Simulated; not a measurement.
Rh0.5-, 45.5 electrons, occupied as [Kr] 4d(up 4, down 4) 5s(up 0.75, down 0.75) (fractional occupations, a model configuration). Calculated with a radial shooting solver on a logarithmic mesh with Libxc functionals: scalar-relativistic Kohn-Sham, r2SCAN, spin-polarised, spherical densities, finite nucleus; meta-GGA in the generalised Kohn-Sham scheme; Fermi nuclear charge, rms radius 4.4945 fm.

Normalised radial functions P(r) = r R(r), r in bohr:

```
   r/bohr * 4s, o 5s (the largest magnitude, 1.13, reaches the edge; | marks zero, & curves that meet)
 0.001503                             o*
 0.002021                             o *
 0.002717                             |o*
 0.003652                             |o *
  0.00491                             |o  *
 0.006602                             |o  *
 0.008805                             |o   *
  0.01184                             |o    *
  0.01592                             |o    *
   0.0214                             |o    *
  0.02877                             |o  *
  0.03868                             o*
  0.05201                          * o|
  0.06992                     *     o |
  0.09401                   *       o |
   0.1264                      *    o |
   0.1699                             o*
   0.2285                             |  o       *
   0.3047                             |   o          *
   0.4097                             |o     *
   0.5508                  *       o  |
   0.7405    *                  o     |
   0.9956  *                      o   |
    1.339           *                 |  o
      1.8                      *      |         o
     2.42                           * |            o
    3.253                             *            o
    4.374                             *         o
     5.88                             *     o
    7.906                             *  o
    10.63                             *o
```

4s: eigenvalue -81.588 eV, 3 radial nodes at r = 0.0411, 0.165, 0.465 bohr, <r> = 0.984 bohr, 90 % of the charge inside 1.43 bohr. 5s: eigenvalue -1.559 eV, 4 radial nodes at r = 0.0411, 0.164, 0.452, 1.19 bohr, <r> = 3.56 bohr, 90 % of the charge inside 5.55 bohr.

Time and hardware: the run behind this needed 0.28 s (wall time) on one thread (processor not recorded).
